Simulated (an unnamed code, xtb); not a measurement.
One start relaxed at several levels (xtb for GFN2-xTB, else the unnamed code in def2-TZVP; correlated levels with the program's default frozen cores; the unnamed code runs restricted): [CH3]+, start shape: trigonal planar.

```xyz
4

C      0.0000     0.0000     0.0000
H     -0.0597     0.8321    -0.7638
H     -0.9004    -0.2473     0.6385
H      0.9601    -0.5849     0.1254
```
Charge +1, spin multiplicity 1.

Bonds are judged by distance (1.2 times the sum of covalent radii, 1.32 for bridging hydrogen, 1.5 where pieces are held stiffly; atoms across a flat four-ring of two O, N, S or halogen bridges, and doubly bridged s-block atoms, are not joined).

```json
[
 {"level": "GFN2-xTB", "first stationary point": "minimum", "lowering from it (kcal/mol)": "0.0", "final structure": "same bonds, trigonal planar", "point group": "D3h", "C–H bonds (Å)": "1.103", "lowest mode (cm⁻¹)": "1038", "rough cost (core-s, shared machine)": "-"},
 {"level": "HF", "first stationary point": "minimum", "lowering from it (kcal/mol)": "0.0", "final structure": "same bonds, trigonal planar", "point group": "D3h", "C–H bonds (Å)": "1.080", "lowest mode (cm⁻¹)": "1509", "rough cost (core-s, shared machine)": "2"},
 {"level": "r2SCAN0", "first stationary point": "minimum", "lowering from it (kcal/mol)": "0.0", "final structure": "same bonds, trigonal planar", "point group": "D3h", "C–H bonds (Å)": "1.088", "lowest mode (cm⁻¹)": "1430", "rough cost (core-s, shared machine)": "7"},
 {"level": "MP2", "first stationary point": "minimum", "lowering from it (kcal/mol)": "0.0", "final structure": "same bonds, trigonal planar", "point group": "D3h", "C–H bonds (Å)": "1.089", "lowest mode (cm⁻¹)": "1443", "rough cost (core-s, shared machine)": "5"},
 {"level": "CCSD(T)", "first stationary point": "minimum", "lowering from it (kcal/mol)": "0.0", "final structure": "same bonds, trigonal planar", "point group": "D3h", "C–H bonds (Å)": "1.093", "lowest mode (cm⁻¹)": "1423", "rough cost (core-s, shared machine)": "20"}
]
```
